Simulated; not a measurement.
Te V, 48 electrons, occupied as [Kr] 4d10 5s2 (the NIST ground configuration).

Method: Dirac Kohn-Sham, LDA (Slater exchange, Perdew-Wang correlation), spin-unpolarised, spherical densities, point nucleus; computed with a radial shooting solver on a logarithmic mesh with Libxc functionals.

Energy parts (eV):
| part | energy |
|---|---|
| total | -184704.723 |
| kinetic | 195299.791 |
| electron-nucleus | -446762.905 |
| Hartree | 71358.735 |
| exchange-correlation | -4600.345 |

Orbitals (lengths in bohr, moments of r in powers of bohr):
orbital  occ.  eigenvalue (eV)      <r^4>
1s1/2       2        -31615.58  2.880e-06
2s1/2       2        -4884.899  0.0004929
2p1/2       2        -4581.956  0.0003153
2p3/2       4        -4307.826  0.0003757
3s1/2       2        -1006.738    0.02155
3p1/2       2        -881.9618    0.02063
3p3/2       4        -830.8797    0.02364
3d3/2       4        -609.9225    0.01952
3d5/2       6        -599.2278    0.02037
4s1/2       2        -207.2852     0.6440
4p1/2       2        -164.2961     0.8154
4p3/2       4        -154.4577     0.9393
4d3/2       4         -85.6108      1.935
4d5/2       6         -84.1072      2.030
5s1/2       2         -53.7565      21.49

The highest occupied level is 5s1/2 at -53.756 eV. Summed over all electrons, <r^2> = 26.58 bohr^2, which gives a Langevin (diamagnetic) susceptibility term of -21.1 x 10^-6 cm^3/mol. The density falls to 0.001 e/bohr^3 at r = 3.23 bohr.

The calculation behind this took 0.13 s on one thread (processor not recorded).
